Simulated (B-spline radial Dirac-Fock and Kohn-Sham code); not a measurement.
# Electron momentum distribution of Md⁸⁶⁺: Compton profiles

System: mendelevium as Md⁸⁶⁺, configuration [Ne] 3s2 3p3.

Level of theory: the impulse approximation on relativistic Hartree-Fock (Dirac-Fock) wave functions, averaged over the configuration; a B-spline atomic structure program. pz is in atomic units of momentum; subshell profiles are per electron, for a selection of subshells; open shells are spread over both j values by their weights.

```csv
pz,J total,J 2p1/2,J 3s1/2,J 3p1/2,J 3p3/2
0,0.3131,0.0108,0.0461,0.0270,0.0302
0.85,0.3123,0.0108,0.0458,0.0270,0.0302
1.2,0.3115,0.0108,0.0454,0.0270,0.0302
1.7,0.3099,0.0108,0.0447,0.0270,0.0302
2.5,0.3063,0.0108,0.0431,0.0269,0.0302
3.5,0.3000,0.0108,0.0405,0.0269,0.0300
5,0.2872,0.0108,0.0353,0.0266,0.0296
7.2,0.2628,0.0108,0.0267,0.0256,0.0279
10,0.2264,0.0107,0.0164,0.0229,0.0237
15,0.1655,0.0104,0.00617,0.0151,0.0133
21,0.1173,0.00968,0.00409,0.00642,0.00451
30,0.07784,0.00788,0.00334,0.00156,0.00169
42,0.04497,0.00515,0.00108,0.00113,0.00149
60,0.02044,0.00234,0.000163,0.000764,0.000617
86,0.008467,0.000733,0.000128,0.000261,0.000126
```

J(0) = 0.3131. The 3s1/2 subshell gives the largest part, 29 %.

Mean momentum ⟨p⟩ by subshell (a.u.): 1s1/2 135, 2s1/2 48.5, 2p1/2 62.1, 2p3/2 46.8, 3s1/2 25.5, 3p1/2 30.0, 3p3/2 25.6.

Values without a named source are computed, but for edge energies of neutral atoms, which are taken from tables.
